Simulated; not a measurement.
`C#CO[SiH3]` + `O[CH2][ZnH]` → `[SiH3]O[CH2][ZnH]` + `C#CO` at 298.15 K and 1 bar (ligand exchange at the Si–O bond).

Calculated with an electronic-structure code (gas phase, PBE0-D4/def2-TZVP geometries, no zero-point term in ΔE). CBS: MP2 limit from def2 TZ/QZ plus the TZ coupled-cluster correction, frozen cores. This one scheme is used for every species. Scalar relativity is left out up to krypton. One conformer a species, not always the lowest.

```tsv
species	CCSD(T)/CBS energy (Eh)	H − E (kJ/mol)	S (J/(mol·K))
`C#CO[SiH3]`	-442.69805	143.6	306.7
`O[CH2][ZnH]`	-1893.96502	138.6	295.4
`[SiH3]O[CH2][ZnH]`	-2184.28160	184.4	353.0
`C#CO`	-152.38380	96.3	247.0
```

H − E and S are ideal-gas, rigid-rotor, harmonic terms from PBE0-D4/def2-TZVP, for one conformer and one mirror image of each species. 1 Eh = 2625.50 kJ/mol, R = 8.31446 J/(mol·K).

Problem. By hand: ΔE, ΔH, ΔS and ΔG.

Solution. ΔE = (-2184.28160) + (-152.38380) − (-442.69805) − (-1893.96502) = -0.00233 Eh = -6.1 kJ/mol. Δ(H − E) = 184.4 + 96.3 − 143.6 − 138.6 = -1.5, so ΔH = -7.6 kJ/mol. ΔS = 353.0 + 247.0 − 306.7 − 295.4 = -2.1 J/(mol·K). ΔG = -7.6 − 298.15 × (-2.1)/1000 = -7.0 kJ/mol.

Problem. By hand: the equilibrium constant, and the temperature at which ΔG would vanish if ΔH and ΔS stayed fixed.

Solution. log₁₀ K = −ΔG/(RT ln 10) = 1.2. ΔG = 0 at ΔH/ΔS = 3619 K, far beyond where these terms or the molecules hold.

The number of gas molecules stays the same, so ΔS is small and ΔH decides. A doubt of 5 kJ/mol in ΔE shifts log₁₀ K by 0.9 here. Other conformers and mirror images would add mixing entropy, several J/(mol·K) or more a flexible species. Modes under 60 cm⁻¹, often nearly free rotors, make the harmonic entropy too high. These are equilibria of isolated gas molecules and say nothing of rates. Largest T1 diagnostic: 0.014 (customary marks: 0.02 for closed shells, 0.045 for open ones).

Wall-clock times of runs on species here (5 to 10 atoms): PBE0-D4/def2-TZVP relaxation (4 runs), 3.5 to 26 s each; PBE0-D4/def2-TZVP vibrational analysis (4 runs), 10 s to 2.2 min each. They ran on 2 to 4 threads of Arm Neoverse V1 or Arm Neoverse V2 (where recorded). Some hosts were shared, and the program was a development build.
